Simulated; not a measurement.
C2H8Mg2⁺, that is (HMg-mu-Me)2 with one electron fewer. The state is a doublet with charge 1. Geometry PBE0-D4/def2-SVP, that of the neutral singlet; atoms count from 1.

Cartesian coordinates in Å:
```
Mg -0.3488 -0.4377 1.2521
H -0.7347 -0.9439 2.8334
C 1.6756 0.2771 0.5742
Mg 0.3466 0.4459 -1.2498
H 0.7148 1.0184 -2.8125
C -1.6718 -0.2916 -0.5783
H 1.7556 1.0895 1.3231
H 2.4373 0.5499 -0.1827
H 2.1250 -0.6123 1.0595
H -2.2147 0.6374 -0.8418
H -2.3684 -0.8093 0.1103
H -1.7166 -0.9237 -1.4876
```

(1) Estimate the Mulliken populations from the PBE0/def2-TZVP orbitals of the program.

(2) Where does the spin sit?

(3) And the Mayer bond orders between heavy atoms (over 0.3)?

Results:

(1) 
```
atom  charge (e)  spin (α − β)
 Mg1        0.71          0.04
  H2        0.00          0.34
  C3       -0.88          0.00
 Mg4        0.72          0.05
  H5        0.00          0.33
  C6       -0.81          0.24
  H7        0.20          0.00
  H8        0.20          0.00
  H9        0.20          0.00
 H10        0.22          0.00
 H11        0.22          0.00
 H12        0.21          0.00
```
Mulliken values depend strongly on the basis.

(2) Summed by element: Mg 0.09, H 0.66, C 0.25, of 1 unpaired in all. Largest on single atoms: H2 0.34, H5 0.33, C6 0.24.

(3) Mg1–C3 0.40 (2.25 Å); Mg1–C6 0.42 (2.26 Å); C3–Mg4 0.43 (2.26 Å); Mg4–C6 0.39 (2.25 Å).
